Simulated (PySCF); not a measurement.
Ranking problems on computed properties.

All species are isolated and taken at one optimised geometry, non-relativistic unless stated. Electronic properties by PySCF.

Dipoles, sizes and rotational constants follow the conformer. The torsions of the flexible species, by atom-mapped SMILES:
- `[CH3:1][N:2]([CH3:3])[Si@H:4]1[CH2:5][C:6]([C:7]#[N:8])=[N:9]1`: C1–N2–Si4–C5 -121°
- `[CH3:1][C:2](=[O:3])[c:4]1[cH:5][p:6][c:7]([F:8])[cH:9][c:10]1[CH3:11]`: C1–C2–C4–C5 -65°
- `[CH3:1][C:2]([CH3:3])([SiH3:4])[C:5](=[S:6])[CH2:7][F:8]`: C1–C2–C5–S6 -23°, C2–C5–C7–F8 39°
- `[CH2:1]=[CH:2][C@@H:3]([O:4][SiH2:5][F:6])[CH:7]([F:8])[F:9]`: C1–C2–C3–O4 -6°, C2–C3–O4–Si5 151°, C3–O4–Si5–F6 178°, C2–C3–C7–F8 174°
- `[CH:1]#[C:2][CH2:3][P:4]([CH:5]=[CH2:6])[C:7]([F:8])([F:9])[F:10]`: C2–C3–P4–C5 -70°, C3–P4–C5–C6 -149°, C3–P4–C7–F8 177°
- `[CH3:1][C:2](=[O:3])[C:4]1=[C:5]([O:6][SiH2:7][OH:8])[C@H:9]1[F:10]`: C1–C2–C4–C5 -171°, C4–C5–O6–Si7 -1°, C5–O6–Si7–O8 -9°, H–O8–Si7–O6 18°
- `[CH3:1][O:2]/[CH:3]=[P:4]/[c:5]1[cH:6][cH:7][c:8]([F:9])[cH:10][cH:11]1`: C1–O2–C3–P4 0°, C3–P4–C5–C6 177°
- `[CH2:1]=[CH:2][c:3]1[cH:4][cH:5][cH:6][c:7]2[cH:8][cH:9][s:10][c:11]12`: C1–C2–C3–C4 0°
- `[F:1][C:2]([F:3])=[C:4]([F:5])[C@@H:6]1[CH2:7][C@:8]12[CH2:9][C@@:10]2([F:11])[Cl:12]`: C2–C4–C6–C7 -146°
- `[F:1][CH2:2][C:3]1=[N:4][S:5][NH:6][CH:7]1`: F1–C2–C3–N4 173°

(1) Rank by HOMO energy, highest first (PBE0/pcSseg-1 at GFN2-xTB geometries).
A. `C#CCP(C=C)C(F)(F)F`
B. `CC(C)([SiH3])C(=S)CF`
C. `CN(C)[Si@H]1CC(C#N)=N1`
D. `CC(=O)C1=C(O[SiH2]O)[C@H]1F`
E. `p1c(F)cc(C)c(c1)C(C)=O`
F. `C=C[C@@H](O[SiH2]F)C(F)F`
G. `CO/C=P/c1ccc(F)cc1`

(2) Rank by HOMO–LUMO gap, lowest first (PBE0/pcSseg-1 at GFN2-xTB geometries).
A. `CN(C)[Si@H]1CC(C#N)=N1`
B. `CC(C)(C(=S)CF)[SiH3]`
C. `C#CCP(C=C)C(F)(F)F`
D. `C=Cc1cccc2ccsc12`
E. `CC(=O)C1=C(O[SiH2]O)[C@H]1F`
F. `FC(F)=C(F)[C@@H]1C[C@]12C[C@@]2(F)Cl`
G. `p1cc(C(C)=O)c(C)cc1F`

(3) Rank by smallest rotational constant, highest first (GFN2-xTB).
A. `C#CCP(C=C)C(F)(F)F`
B. `FCC1=NSN[CH]1` [radical]
C. `CO/C=P/c1ccc(F)cc1`
D. `C=C[C@@H](O[SiH2]F)C(F)F`
E. `CC(C)([SiH3])C(=S)CF`
F. `O=C(C)c1c(cc(F)pc1)C`
G. `CC(=O)C1=C(O[SiH2]O)[C@H]1F`

(4) Give the two extremes of that set in cm⁻¹.

(5) Rank by dipole moment, lowest first (PBE0/pcSseg-1 at GFN2-xTB geometries).
A. `CN(C)[Si@H]1CC(C#N)=N1`
B. `CC(=O)C1=C(O[SiH2]O)[C@H]1F`
C. `FC(P(CC#C)C=C)(F)F`
D. `FC(F)=C(F)[C@@H]1C[C@]12C[C@@]2(F)Cl`

(6) Give the two extremes of that set in atomic units.

Results:

(1) G (-6.21 eV), B (-6.45 eV), C (-6.98 eV), E (-7.22 eV), A (-7.37 eV), D (-7.88 eV), F (-8.00 eV).

(2) B (4.22 eV), D (4.86 eV), A (4.97 eV), G (5.37 eV), E (5.82 eV), C (6.57 eV), F (7.12 eV).

(3) B (1.172 GHz), E (0.987 GHz), D (0.782 GHz), A (0.661 GHz), G (0.578 GHz), F (0.518 GHz), C (0.357 GHz).

(4) `CO/C=P/c1ccc(F)cc1`: 0.0119 cm⁻¹; `FCC1=NSN[CH]1` [doublet state]: 0.0391 cm⁻¹.

(5) D (1.42 D), B (1.60 D), C (1.85 D), A (5.78 D).

(6) `FC(F)=C(F)[C@@H]1C[C@]12C[C@@]2(F)Cl`: 0.56 au; `CN(C)[Si@H]1CC(C#N)=N1`: 2.27 au.

Run times: 10 timed runs behind this (inputs of 11 to 19 atoms) took 26 s to 2.1 min of wall time each (median 58 s), on one thread of various AMD EPYC, Arm Neoverse and Intel Xeon processors (where recorded). Some hosts were shared with other jobs.
